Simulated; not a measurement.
Values are calculated unless marked as measured or tabulated.
Question: Ionisation of Rn, [Rn], to Rn+, [Hg] 6p5, under several functionals. Scalar-relativistic Kohn-Sham, spin-polarised, spherical densities, finite nucleus; open shells are filled with parallel spins first (spin-orbit coupling, left out, can overturn this in heavy ions); a radial shooting solver on a logarithmic mesh with Libxc functionals. Known Delta-SCF values: MS2 meta-GGA 11.707 eV; exchange-only r2SCAN 10.942 eV. What does TASK exchange with Perdew-Wang LDA correlation give, and what is its highest occupied eigenvalue?

Answer: 12.205 eV by Delta-SCF; the 6p eigenvalue is -8.374 eV. NIST: 10.749 eV (measured).

Run times: 6 timed runs behind this needed 0.22 to 0.3 s of wall time each (median 0.24 s), on one thread of AMD EPYC 7R43. The hosts were shared, so the times are rough.
